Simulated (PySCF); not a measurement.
B(Me)3 (C3H9B), SMILES CB(C)C. Heavy atoms are numbered as in [B:1]([CH3:2])([CH3:6])[CH3:10]. Hydrogens are named by the atom that carries them.

Coordinates come from a B3LYP-D3(BJ)/def2-SVP optimisation. The isomer is the one that the SMILES or the coordinates give; other isomers of the formula were not compared.

The numbers are results of M06-2X/def2-TZVP (PySCF), not measurements.

ESP charges are fitted to the potential on shells at 1.4 to 2.0 van der Waals radii. Atomic charges (e), one atom of each kind:

```
atom      meta-Löwdin  Löwdin  ESP fit    IAO
--------  -----------  ------  -------  -----
B1               0.29   -0.54     0.95   0.37
C2 (CH3)        -0.46   -0.27    -0.88  -0.57
H on C2          0.12    0.14     0.19   0.15
```

Computed Mayer and Wiberg (Löwdin basis) orders of the bonds:
```tsv
bond	Mayer	Wiberg
B1–C2	1.02	1.31
B1–C6	1.03	1.31
B1–C10	1.02	1.31
```
